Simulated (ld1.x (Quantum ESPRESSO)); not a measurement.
# PBE TM dataset for N (Z = 7), scalar-relativistic all-electron reference.

Input for ld1.x (Quantum ESPRESSO) 7.5:

```
&input
   title='N', zed=7., rel=1, dft='PBE', iswitch=3,
   config='[He] 2s2 2p3',
   nld=2, rlderiv=2.60, eminld=-3.0, emaxld=5.0, deld=0.02
 /
 &inputp
   pseudotype=2, tm=.true., lloc=-1, rcloc=0.75,
   nlcc=.true., rcore=0.70,
   file_pseudopw='N.UPF', file_wfcaegen='ae.wfc', file_wfcncgen='nc.wfc', file_beta='beta', file_chi='chi'
 /
2
2S  1  0   2.00   0.00  0.85  0.85  0.0
2P  2  1   3.00   0.00  2.40  2.40  0.0
 &test
   configts(1)='2s2 2p3'
 /
```

Command:

```bash
ld1.x < N.in > N.out
```

The program printed (shortened: banner, matrices, multipoles, cross overlaps and the repeated all-electron block are left out):

```
Program LD1 v.7.5
     --------------------------- All-electron run ----------------------------

     N
     scalar relativistic calculation

     atomic number is  7.00
     dft =PBE   lsd =0 sic =0 latt =0  beta=0.20 tr2=1.0E-14
     Exchange-correlation= PBE
                           (   1   4   3   4   0   0   0)
     mesh =1085 r(mesh) =  99.89202 a.u. xmin = -7.00 dx = 0.01250
     1 Ry =  13.60569312 eV, c = 137.03599908

     n l     nl                  e(Ry)          e(Ha)          e(eV)
     1 0     1S 1( 2.00)       -28.2764       -14.1382      -384.7204
     2 0     2S 1( 2.00)        -1.3658        -0.6829       -18.5828
     2 1     2P 1( 3.00)        -0.5211        -0.2606        -7.0900

     final scf error:  5.8E-15 reached in  23 iterations

     Etot =    -108.906480 Ry,     -54.453240 Ha,   -1481.748142 eV

     Ekin =     108.686336 Ry,      54.343168 Ha,    1478.752934 eV
     Encl =    -256.222520 Ry,    -128.111260 Ha,   -3486.084983 eV
     Eh   =      51.762930 Ry,      25.881465 Ha,     704.270546 eV
     Exc  =     -13.133226 Ry,      -6.566613 Ha,    -178.686639 eV

     normalization and overlap integrals

     s(1S/1S) =  1.000000  <r> =   0.2297  <r2> =    0.0714  r(max) =   0.1483
     s(2S/2S) =  1.000000  <r> =   1.3197  <r2> =    2.1153  r(max) =   1.0167
     s(2P/2P) =  1.000000  <r> =   1.4841  <r2> =    2.9193  r(max) =   0.9793

     ------------------------ End of All-electron run ------------------------

     --------------------- Generating NC pseudopotential ---------------------

      Generating local potential from pseudized AE potential:
      Matching radius rcloc =   0.7500

      Local pseudo, rcloc= 0.744 Estimated cut-off energy=    42.71 Ry

      Computing core charge for nlcc:

       r > 0.71 : true rho core
       r < 0.71 : rho core = a sin(br)/r    a=   0.50  b=   3.92

      Integrated core pseudo-charge :   0.11

      Wfc   2S  rcut= 0.843  Using Troullier-Martins method

      Wfc   2P  rcut= 2.409  Using Troullier-Martins method

     ------------------- End of pseudopotential generation -------------------

     Computing logarithmic derivative in   2.61264
     Computing logarithmic derivative in   2.61264
     Computing the partial wave expansion
     R is outside the sphere for l=    0 j= 0.00
     R is outside the sphere for l=    1 j= 0.00

     ---------------------- Testing the pseudopotential ----------------------

     N
     scalar relativistic calculation

     atomic number is  7.00   valence charge is  5.00
     dft =PBE   lsd =0 sic =0 latt =0  beta=0.20 tr2=1.0E-14
     mesh =1085 r(mesh) =  99.89202 xmin = -7.00 dx = 0.01250

     n l     nl             e AE (Ry)        e PS (Ry)    De AE-PS (Ry)
     1 0     2S   1( 2.00)       -1.36581       -1.36583        0.00002
     2 1     2P   1( 3.00)       -0.52111       -0.52111        0.00000

     eps = 3.3E-16  iter =  4

     Etot =    -108.906480 Ry,     -54.453240 Ha,   -1481.748142 eV
     Etotps =   -18.980085 Ry,      -9.490042 Ha,    -258.237206 eV

     Ekin =      10.807018 Ry,       5.403509 Ha,     147.036977 eV
     Encl =     -42.242700 Ry,     -21.121350 Ha,    -574.741219 eV
     Ehrt =      15.844156 Ry,       7.922078 Ha,     215.570726 eV
     Ecxc =      -4.525285 Ry,      -2.262642 Ha,     -61.569638 eV
     (Ecc =      -0.084972 Ry,      -0.042486 Ha,      -1.156102 eV)
     Epseu=       1.136726 Ry,       0.568363 Ha,      15.465947 eV

     ---------------------- End of pseudopotential test ----------------------
```

Generation and configuration tests took about 0.91 s on one core of a shared server CPU.
